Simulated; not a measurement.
Values are calculated unless marked as measured or tabulated.
Md58+, 43 electrons, occupied as [Kr] 4d7 (the NIST ground configuration).

Code: a radial shooting solver on a logarithmic mesh with Libxc functionals. Model: Dirac Kohn-Sham, PBE, spin-unpolarised, spherical densities, point nucleus; open shells are shared between the two j in proportion to 2j + 1.

Energy parts (hartree):
total: -33262.2475
kinetic: 44244.7390
electron-nucleus: -83440.1179
Hartree: 6371.3650
exchange-correlation: -438.2336

Orbitals (lengths in bohr, moments of r in powers of bohr; r(90%) holds 90 % of the orbital's charge):
| orbital | occ. | eigenvalue (hartree) | r(90%) | <r^4> | <1/r> |
|---|---|---|---|---|---|
| 1s1/2 | 2 | -5492.183 | 0.0221 | 1.161e-07 | 148.2 |
| 2s1/2 | 2 | -1158.726 | 0.0774 | 0.00001494 | 38.29 |
| 2p1/2 | 2 | -1123.770 | 0.0665 | 8.297e-06 | 38.06 |
| 2p3/2 | 4 | -896.8932 | 0.0818 | 0.00001874 | 25.42 |
| 3s1/2 | 2 | -385.0753 | 0.186 | 0.0005107 | 13.85 |
| 3p1/2 | 2 | -369.7028 | 0.179 | 0.0004247 | 13.70 |
| 3p3/2 | 4 | -314.9465 | 0.206 | 0.0007492 | 10.35 |
| 3d3/2 | 4 | -292.4301 | 0.183 | 0.0004568 | 10.22 |
| 3d5/2 | 6 | -281.9505 | 0.190 | 0.0005323 | 9.628 |
| 4s1/2 | 2 | -175.2679 | 0.365 | 0.007753 | 6.409 |
| 4p1/2 | 2 | -168.3404 | 0.362 | 0.007445 | 6.304 |
| 4p3/2 | 4 | -150.4265 | 0.403 | 0.01143 | 5.145 |
| 4d3/2 | 2.8 | -140.2875 | 0.393 | 0.01009 | 5.018 |
| 4d5/2 | 4.2 | -136.8400 | 0.403 | 0.01121 | 4.806 |

The highest occupied level is 4d5/2 at -3723.6 eV. Summed over all electrons, <r^2> = 1.605 bohr^2, which gives a Langevin (diamagnetic) susceptibility term of -1.27 x 10^-6 cm^3/mol. For comparison, the ionisation energy in NIST's Atomic Spectra Database is 3762 eV (theoretical). In exact Kohn-Sham theory the highest level is minus the ionisation energy, but local and semilocal functionals leave it too shallow, through self-interaction and a potential that decays too fast; potentials with the right tail come closer.

Beside tabulated values, note that spin-unpolarised runs miss the spin-polarisation part of the exchange energy of open shells.

Timing: the calculation behind this took 0.1 s (wall time) on one thread (processor not recorded).
